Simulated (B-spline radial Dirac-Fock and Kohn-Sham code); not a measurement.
**U⁷⁶⁺: scattering cross sections and density moments**

System: uranium as U⁷⁶⁺, configuration 1s2 2s2 2p6 3s2 3p4.

The run's input, task.json:

```json
{"items": [{
  "Z": 92,
  "q": 76,
  "cfg": [[1, 0, 2], [2, 0, 2], [2, 1, 6], [3, 0, 2], [3, 1, 4]],
  "A": 238,
  "rrms": 5.8571,
  "do": ["scatter"],
  "s": [0.0, 0.05, 0.1, 0.15, 0.2, 0.25, 0.3, 0.35, 0.4, 0.45, 0.5, 0.6, 0.7, 0.8, 0.9, 1.0, 1.1, 1.2, 1.4, 1.6, 1.8, 2.0, 2.5, 3.0, 3.5, 4.0, 5.0, 6.0],
  "pz": [0, 0.1, 0.2, 0.3, 0.4, 0.5, 0.6, 0.8, 1.0, 1.2, 1.4, 1.6, 1.8, 2.0, 2.5, 3.0, 4.0, 5.0, 7.0, 10.0, 15.0, 20.0, 30.0, 40.0, 60.0, 100.0],
  "hv_scatter": [5000, 8047.8, 10000, 17479.3, 20000, 30000, 100000, 200000]
}]}
```

Run with: `python xray_run.py task.json out`

Level of theory: Dirac-Fock orbitals of the configuration average with a finite nucleus; a radial finite-basis atomic code.

- Sum of ⟨r⟩: 1.282 bohr
- Sum of ⟨r²⟩: 0.1618 bohr²
- Sum of ⟨1/r⟩: 528.70 per bohr
- Langevin diamagnetic susceptibility: -0.128 × 10⁻⁶ cm³/mol
- Lamb shielding (α²/3)Σ⟨1/r⟩: 9385 ppm

Coherent scattering is the Thomson cross section weighted by f₀², without anomalous dispersion; incoherent scattering is Klein-Nishina weighted by S. The Lamb formula is the non-relativistic shielding expression. Electron correlation is left out. A dash stands where the photon energy is too low for the approximation behind that column; near and below the binding energies the other columns are rough too.

```
hν (keV)  coherent (b)  incoherent (b)  incoherent per electron (b)
       5         168.3               –                            –
  8.0478         165.1               –                            –
      10         162.4               –                            –
 17.4793         148.3               –                            –
      20         142.6               –                            –
      30         118.6               –                            –
     100         37.18           4.194                        0.262
     200         13.38           4.732                        0.296
```

Values without a named source are computed, but for edge energies of neutral atoms, which are taken from tables.
